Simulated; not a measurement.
The mean radii <r> (bohr) of the occupied orbitals of an atom or ion are listed with their occupations. All-electron calculation, Dirac Kohn-Sham, PBE, spin-unpolarised, spherical densities, finite nucleus; Fermi nuclear charge, rms radius of each element as measured or else 0.836 A^(1/3) + 0.57 fm. Program: a radial shooting solver on a logarithmic mesh with Libxc functionals.

orbital  occ.      <r>
1s1/2       2  0.01240
2s1/2       2  0.05106
2p1/2       2  0.04091
2p3/2       4  0.05192
3s1/2       2   0.1313
3p1/2       2   0.1226
3p3/2       4   0.1409
3d3/2       4   0.1207
3d5/2       6   0.1261
4s1/2       2   0.2596
4p1/2       1   0.2537

Name the element and its charge. Open shells, if any, fill j = l - 1/2 first.

Answer. Z = 98, californium, charge +67: Cf67+ in [Ar] 3d10 4s2 4p1. The 1s radius gives Z: for a bare nucleus <r> = (2 gamma + 1)/(2Z) with gamma = sqrt(1 - (Z/c)^2), 0.01223 bohr for Z = 98, and screening makes it slightly larger (0.01240 here). The occupations add up to 31, and the charge is Z minus that.

The calculation behind this took 0.07 s of wall time on one thread (processor not recorded).
